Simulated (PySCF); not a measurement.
Spectroscopy problems

One computed conformer, no relativistic terms, equivalent nuclei averaged, no solvent model. GFN2-xTB geometry; NMR shieldings at PBE0/pcSseg-1/GIAO; PySCF 2.14.0 with density-fitted response routines.

δ = σ(ref) − σ, references computed at the same level: TMS for 1H (σ = 31.72 ppm), 13C (σ = 186.93 ppm). Splittings of carbon signals by F and P are missing where no couplings were computed. Where no couplings were computed, multiplicities follow the n + 1 count of equivalent neighbours, and m marks all less simple cases (inequivalent or close neighbours, rings, F or P nearby). Shifts are as computed. Against solution values, carbons near 30 ppm lie about +3 ppm off and those near 130 ppm about +5 ppm; carbons on Cl a further +6 ppm. Of 1211 compounds with measured shifts, 218 miss one by over three times the rms of a fit or turn the order of signals round; such compounds aren't used in these exercises. Carbons bonded to Cl come out too deshielded.

Q: C7H14F2Si. 1H NMR (500 MHz, computed): δ 4.28 (m, 1H), 4.12 (m, 1H), 3.82 (m, 1H), 2.42 (m, 1H), 2.03 (m, 1H), 1.68 (m, 1H), 1.40 (d, 3H), 1.00 (m, 1H), 0.44 (m, 1H), 0.23 (d, 3H). 13C{1H} NMR (computed): δ 98.1, 94.5, 49.5, 34.4, 17.7, 8.8, -5.9. Give a structure.

A: `C[C@@H]1[C@@H](F)CC[Si@H](C)[C@H]1F`. The formula gives 1 degree of unsaturation (1 ring in the answer). 7 carbon signals for 7 carbons: no two carbons are equivalent. Carbon types of the structure: 3 × CH, 2 × CH2, 2 × CH3, leaving 1 H on heteroatoms. δC 98.1: sp3 CH bonded to F; deshielded by the electronegative neighbour. δC 94.5: sp3 CH bonded to F and Si; deshielded by the electronegative neighbour. δC 8.8: sp3 CH2 bonded to Si; an electropositive neighbour leaves it electron-rich and shielded. δH 3.82: hydrogen on an sp3 CH bonded to F; its carbon carries F, hence the downfield position.

The data come from this structure; uniqueness wasn't tested.

Q: C6H7ClOSi. 1H NMR (300 MHz, computed): δ 7.32 (d, 1H), 6.95 (d, 1H), 4.65 (s, 2H), 2.35 (s, 3H). 13C{1H} NMR (computed): δ 200.3 (C), 168.4 (C), 158.5 (CH), 149.3 (CH), 148.2 (C), 26.8 (CH3). Give a structure.

A: SMILES C1=C(C(C)=O)[SiH2]C(Cl)=C1. The formula gives 4 degrees of unsaturation (1 ring in the answer). 6 carbon signals for 6 carbons: no two carbons are equivalent. Carbon types of the structure: 3 × C, 2 × CH, 1 × CH3, leaving 2 H on heteroatoms. δC 200.3: ketone carbonyl carbon; the double bond to the heteroatom, with no lone-pair donor beside it, deshields it most. δC 158.5: β carbon of a C=C–C=O unit; conjugation with the carbonyl draws π density from the β position. δC 149.3: alkene CH; the olefinic region. δC 148.2: α carbon of a C=C–C=O unit; an sp2 carbon of a C=C bond.

The data come from this structure; uniqueness wasn't tested.

Cost: of two timed runs behind this (PBE0/pcSseg-1 NMR shielding; inputs of 16 to 24 atoms), the shorter took 53 s of wall time and the longer 2.2 min, on one thread of Arm Neoverse N1 or Intel Xeon Platinum 8259CL. The hosts were shared with other jobs.
